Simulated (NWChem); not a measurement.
```json
[
 {"": "A", "SMILES": "[CH3][Be][Cl]", "formula": "CH3BeCl", "geometry optimised at": "B3LYP/6-31G* (spherical d)"},
 {"": "B", "SMILES": "[OH2]->[Au][Br]", "formula": "AuH2OBr", "geometry optimised at": "PBE0/def2-SVP"},
 {"": "C", "SMILES": "OB(I)Cl", "formula": "BHOICl", "geometry optimised at": "PBE0/def2-SVP"},
 {"": "D", "SMILES": "[NH]=[Zr]([Cl])[Cl]", "formula": "ZrNHCl2", "geometry optimised at": "PBE0/def2-SVP"}
]
```

### Question
Rank by static isotropic polarisability, lowest first, as NWChem gives it at B3LYP/def2-SVPD; def2 core potentials past Kr. Flexible species stand in one conformer each, which need not be the lowest.

### Answer
A (42.1 bohr³), B (63.8 bohr³), C (67.6 bohr³), D (75.9 bohr³)
